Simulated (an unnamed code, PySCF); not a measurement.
Reaction 2 R1 → P1, each structure at its B3LYP-D3(BJ)/def2-SVP stationary point, reached from a drawn start (curvature not checked).
R1: C9H12 (SMILES CCc1ccc(C)cc1), charge 0, multiplicity 1.
P1, C18H24 (SMILES CCc1ccc(C)cc1.CCc1ccc(C)cc1) (charge 0, multiplicity 1):
```xyz
42

C      3.6029    -1.4998    -1.5545
C      2.6293    -0.6431    -0.7350
C      1.1851    -1.0126    -0.9720
C      0.5534    -1.9972    -0.2012
C     -0.7709    -2.3645    -0.4424
C     -1.5145    -1.7616    -1.4665
C     -2.9411    -2.1679    -1.7371
C     -0.8830    -0.7754    -2.2372
C      0.4413    -0.4094    -1.9945
H      4.6493    -1.2109    -1.3640
H      3.4928    -2.5676    -1.3063
H      3.4099    -1.3920    -2.6339
H      2.8583    -0.7448     0.3379
H      2.7761     0.4213    -0.9789
H      1.1040    -2.4719     0.6157
H     -1.2416    -3.1268     0.1852
H     -3.4432    -2.5126    -0.8202
H     -3.5266    -1.3331    -2.1519
H     -2.9898    -2.9951    -2.4668
H     -1.4426    -0.2766    -3.0338
H      0.9032     0.3753    -2.6002
C     -3.6029     1.4998     1.5545
C     -2.6293     0.6431     0.7350
C     -1.1851     1.0126     0.9720
C     -0.5534     1.9972     0.2012
C      0.7709     2.3645     0.4424
C      1.5145     1.7616     1.4665
C      2.9411     2.1679     1.7371
C      0.8830     0.7754     2.2372
C     -0.4413     0.4094     1.9945
H     -4.6493     1.2109     1.3640
H     -3.4928     2.5676     1.3063
H     -3.4099     1.3920     2.6339
H     -2.8583     0.7448    -0.3379
H     -2.7761    -0.4213     0.9789
H     -1.1040     2.4719    -0.6157
H      1.2416     3.1268    -0.1852
H      3.4432     2.5126     0.8202
H      3.5266     1.3331     2.1519
H      2.9898     2.9951     2.4668
H      1.4426     0.2766     3.0338
H     -0.9032    -0.3753     2.6002
```

P less R. No zero-point or thermal terms. One arrangement of each flexible species, with no search for the lowest. No counterpoise correction.

Frozen-core correlation throughout.

The values were computed with the unnamed code; PySCF for the D3/D4 terms. No computed number here is a measurement.

```
level                reaction energy (kcal/mol)
-------------------  --------------------------
HF/cc-pVDZ                                 6.12
HF/cc-pVTZ                                 7.10
PBE-D4/def2-TZVPP                         -5.36
r2SCAN/def2-TZVPP                         -1.67
B3LYP-D4/def2-TZVPP                       -6.19
wB97X-V/def2-TZVPP                        -5.75
wB97M-V/def2-TZVPP                        -6.32
MP2/cc-pVDZ                                   …
SCS-MP2/cc-pVTZ                               …
```

Question: Some entries are withheld; supply them.

Answer: 
- MP2/cc-pVDZ, reaction energy (kcal/mol): -7.87
- SCS-MP2/cc-pVTZ, reaction energy (kcal/mol): -6.16
